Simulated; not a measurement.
Input (SVWN5/def2-TZVP):

Input:
```yaml
crystal:
  periodic: [false, false, false]
  atoms:
    - {symbol: Ba, position_ang: [-0.00000000, -0.00000000, -0.60464707]}
    - {symbol: Cl, position_ang: [0.00000000, 0.00000000, 1.99177858]}
basis:
  gaussian:
    orbitals: def2-TZVP
hamiltonian:
  xc: {name: SVWN5}
total_charge: 1
relax: {f_tol: 0.003, max_steps: 100}
```

Output:

```
Functional definition: SVWN5
integrals: 0.02 GiB planned
543 factors; their error is unknown
mean field: 0.15 GiB planned
mean field evaluation 1: about -13160.5267 eV, gradient 6.4e1 eV
mean field evaluation 2: about -12952.6317 eV, gradient 1.6e2 eV
mean field evaluation 4: about -13170.4148 eV, gradient 1.6e1 eV
mean field evaluation 8: about -13171.0649 eV, gradient 3.9e-2 eV
mean field evaluation 16: about -13171.0618 eV, gradient 4.2e-6 eV
mean field -13171.06178131 eV, -484.0275927970 hartree, gradient 4.2e-6 eV, S^2 0.000000; 0 other end points of the search recorded, 0 dependent functions left out
the calculation of the forces begins
reference -13171.06182425 eV, -484.0275943749 hartree; 13, 13 occupied and 64, 64 virtual orbitals, 543 factors
relax step   1: F+E_penalty+E_count = -13171.06178131 eV  Δ(F+E_penalty+E_count) = +0.000e0 eV  max|allowed force component| = 5.059e-1 eV/Å  Δτ_max = 0.0000 Å  (26 SCF iters, accepted)
these checks for a lower state are left out or cut short: starts, cluster_reference, orbital_swaps, neighbouring_geometries, increment
integrals: 0.02 GiB planned
543 factors; their error is unknown
mean field: 0.15 GiB planned
mean field -13171.06822055 eV, -484.0278294346 hartree, gradient 2.3e-5 eV, S^2 0.000000; 0 other end points of the search recorded, 0 dependent functions left out
the calculation of the forces begins
reference -13171.06826332 eV, -484.0278310063 hartree; 13, 13 occupied and 64, 64 virtual orbitals, 543 factors
relax step   2: F+E_penalty+E_count = -13171.06822055 eV  Δ(F+E_penalty+E_count) = -6.439e-3 eV  max|allowed force component| = 3.711e-1 eV/Å  Δτ_max = 0.0370 Å  (28 SCF iters, accepted)
these checks for a lower state are left out or cut short: starts, cluster_reference, orbital_swaps, neighbouring_geometries, increment
integrals: 0.02 GiB planned
543 factors; their error is unknown
mean field: 0.15 GiB planned
mean field evaluation 32: about -13171.0735 eV, gradient 1.2e-5 eV
mean field -13171.07348506 eV, -484.0280229015 hartree, gradient 1.2e-5 eV, S^2 0.000000; 0 other end points of the search recorded, 0 dependent functions left out
the calculation of the forces begins
reference -13171.07352782 eV, -484.0280244730 hartree; 13, 13 occupied and 64, 64 virtual orbitals, 543 factors
relax step   3: F+E_penalty+E_count = -13171.07348506 eV  Δ(F+E_penalty+E_count) = -5.265e-3 eV  max|allowed force component| = 1.724e-2 eV/Å  Δτ_max = 0.0138 Å  (29 SCF iters, accepted)
these checks for a lower state are left out or cut short: starts, cluster_reference, orbital_swaps, neighbouring_geometries, increment
integrals: 0.02 GiB planned
543 factors; their error is unknown
mean field: 0.15 GiB planned
mean field -13171.07349702 eV, -484.0280233413 hartree, gradient 1.1e-5 eV, S^2 0.000000; 0 other end points of the search recorded, 0 dependent functions left out
the calculation of the forces begins
reference -13171.07353979 eV, -484.0280249129 hartree; 13, 13 occupied and 64, 64 virtual orbitals, 543 factors
relax step   4: F+E_penalty+E_count = -13171.07349702 eV  Δ(F+E_penalty+E_count) = -1.197e-5 eV  max|allowed force component| = 2.201e-3 eV/Å  Δτ_max = 0.0008 Å  (29 SCF iters, accepted)
integrals: 0.02 GiB planned
543 factors; their error is unknown
mean field: 0.15 GiB planned
mean field -13171.07349702 eV, -484.0280233413 hartree, gradient 1.3e-5 eV, S^2 0.000000; 1 other end points of the search recorded, 0 dependent functions left out
the calculation of the forces begins
reference -13171.07353979 eV, -484.0280249129 hartree; 13, 13 occupied and 64, 64 virtual orbitals, 543 factors
Total energy: -13171.07353979 eV, -484.0280249129 hartree
Atom 0 at    -0.000000    -0.000000    -0.582199 Å, force     0.000000    -0.000000     0.002201 eV/Å
Atom 1 at     0.000000     0.000000     1.969331 Å, force     0.000000    -0.000000    -0.002201 eV/Å
Dipole moment:    -0.000000    -0.000000    -1.641462 e Å
```
